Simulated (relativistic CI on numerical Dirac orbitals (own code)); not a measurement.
Calculated levels, Lv⁵⁴⁺

Calculated at this level of theory: Dirac-Coulomb-Breit CI, KLI orbitals optimised for each configuration, model QED, unscaled Slater integrals (own radial code, finite nucleus).

Configurations in the expansion (outside the closed core [Kr]): 4d¹⁰4f¹⁴5s², 4d¹⁰4f¹⁴5s5p, 4d¹⁰4f¹⁴5s5d, 4d¹⁰4f¹⁴5s5f, 4d¹⁰4f¹⁴5s5g, 4d¹⁰4f¹³5s²5p, 4d¹⁰4f¹⁴5p5d, 4d¹⁰4f¹⁴5s6s, 4d¹⁰4f¹³5s²5d, 4d¹⁰4f¹⁴5p5g, 4d¹⁰4f¹⁴5d5f, 4d¹⁰4f¹⁴5s6p, 4d⁹4f¹⁴5s²5p, 4d¹⁰4f¹³5s²5f, 4d¹⁰4f¹⁴5s6d, 4d¹⁰4f¹³5s²6s, 4d¹⁰4f¹⁴5p², 4d¹⁰4f¹³5p³, 4d¹⁰4f¹⁴5d², 4d¹⁰4f¹³5p5d², 4d¹⁰4f¹⁴5f², 4d¹⁰4f¹³5p5f², 4d¹⁰4f¹⁴5p5f, 4d¹⁰4f¹³5p²5f, 4d¹⁰4f¹⁴5g², 4d¹⁰4f¹³5p5g², 4d¹⁰4f¹⁴5d5g, 4d¹⁰4f¹³5p5d5g. Double excitations out of closed p, d and f shells are left out; levels of such configurations are missing from the list, as are those of other unlisted configurations, and high levels can miss mixing partners. These lack a partner that the ground configuration has and come out too high: 4d¹⁰4f¹³5s²5d, 4d⁹4f¹⁴5s²5p, 4d¹⁰4f¹³5s²6s, 4d¹⁰4f¹³5s²5f.

```tsv
No.	Configuration	Term	J	E (Ry)	%	Lifetime (s)
1	4d¹⁰4f¹⁴5s²	¹S	0	0.0000	100	
2	4d¹⁰4f¹⁴5s5p	³P°	0	8.0611	100	
3	4d¹⁰4f¹⁴5s5p	³P°	1	8.6985	70	2.05e-11
4	4d¹⁰4f¹⁴5p²	³P	0	18.0793	67	4.21e-12
5	4d¹⁰4f¹⁴5s5p	³P°	2	34.2069	100	3.16e-09
6	4d¹⁰4f¹⁴5s5p	¹P°	1	35.2478	69	1.25e-13
7	4d¹⁰4f¹³5s²5p	³D	3	39.1197	55	1.38e-06
8	4d¹⁰4f¹³5s²5p	³G	4	39.1716	42	8.10e-04
9	4d¹⁰4f¹³5s²5p	³G	3	42.4656	74	1.15e-06
10	4d¹⁰4f¹³5s²5p	³F	2	42.6327	44	3.37e-09
11	4d¹⁰4f¹⁴5p²	³P	1	43.5786	100	1.65e-13
12	4d¹⁰4f¹⁴5p²	¹D	2	43.7122	65	2.37e-13
13	4d¹⁰4f¹⁴5s5d	³D	1	48.0919	100	1.13e-13
14	4d¹⁰4f¹⁴5s5d	³D	2	48.3921	68	9.85e-14
15	4d¹⁰4f¹⁴5s5d	³D	3	52.3573	100	7.71e-13
16	4d¹⁰4f¹⁴5s5d	¹D	2	52.8538	67	6.40e-13
17	4d¹⁰4f¹⁴5p5d	³F°	2	56.7229	75	6.01e-12
18	4d¹⁰4f¹⁴5p5d	³D°	1	57.8308	51	8.77e-14
19	4d¹⁰4f¹⁴5p5d	³P°	2	61.5916	48	7.22e-13
20	4d¹⁰4f¹⁴5p5d	³F°	3	61.6405	47	8.77e-13
21	4d¹⁰4f¹³5s²5p	³G	5	65.2817	100	3.17e-09
22	4d¹⁰4f¹³5s²5p	¹D	2	65.3491	55	4.91e-10
23	4d¹⁰4f¹³5s²5p	¹F	3	65.4809	43	2.23e-09
24	4d¹⁰4f¹³5s²5p	³F	4	65.6318	71	3.08e-09
25	4d¹⁰4f¹³5s²5p	³D	1	68.5118	100	1.08e-09
26	4d¹⁰4f¹³5s²5p	³G	4	68.7174	53	3.16e-09
27	4d¹⁰4f¹³5s²5p	³F	2	68.8396	53	1.16e-09
28	4d¹⁰4f¹⁴5s5f	³F°	2	68.9327	100	4.71e-13
29	4d¹⁰4f¹³5s²5p	³F	3	68.9649	49	3.03e-09
30	4d¹⁰4f¹⁴5s5f	³F°	3	69.0089	70	5.56e-13
31	4d¹⁰4f¹⁴5p²	³P	2	69.7047	66	8.56e-14
32	4d¹⁰4f¹⁴5s5f	³F°	4	70.1116	100	7.94e-13
33	4d¹⁰4f¹⁴5p²	¹S	0	70.3145	67	9.26e-14
34	4d¹⁰4f¹⁴5s5f	¹F°	3	70.4366	69	7.09e-13
35	4d¹⁰4f¹⁴5p5f	³G	3	77.5859	73	5.15e-13
36	4d¹⁰4f¹⁴5p5f	³F	2	78.0658	45	5.11e-13
37	4d¹⁰4f¹³5s²5d	³P°	2	78.7182	51	3.15e-13
38	4d¹⁰4f¹⁴5p5f	³D	3	79.0709	54	7.37e-13
39	4d¹⁰4f¹⁴5p5f	³G	4	79.0803	42	8.85e-13
40	4d¹⁰4f¹³5s²5d	³F°	3	79.2895	38	1.77e-13
41	4d¹⁰4f¹³5s²5d	³H°	5	79.3306	49	1.12e-13
42	4d¹⁰4f¹³5s²5d	³G°	4	79.5983	46	1.11e-13
43	4d¹⁰4f¹⁴5s6s	³S	1	80.9275	100	5.79e-14
44	4d⁹4f¹⁴5s²5p	³F°	3	81.1402	39	1.09e-13
45	4d⁹4f¹⁴5s²5p	³P°	2	81.2860	40	8.20e-14
```

Energies count from the lowest computed level; ° marks odd parity; lifetimes are radiative, by E1, M1, E2, M2, E3 decay to levels of this space only; some are left blank where a channel outside the calculation adds to the decay or the decay crosses a small, uncertain gap.

The mean weight of the leading LS term, summed over parents, in these 45 levels is 67 %, and that of the leading jj configuration (from the same eigenvectors) 98 %, so jj coupling describes them better and the LS labels are nominal.

At this charge energies of transitions that change n are usually good to better than 1 %, and those within a shell (Δn = 0) to a few per cent.

LS names give the leading component of a level, which can be under half, so a name can repeat, a term be missing and a line seem to break the LS rules.

Time and hardware: the calculation behind this took 8.7 s of wall time on one thread of Intel Xeon Platinum 8375C (Ice Lake). The host was shared, so the time is rough.
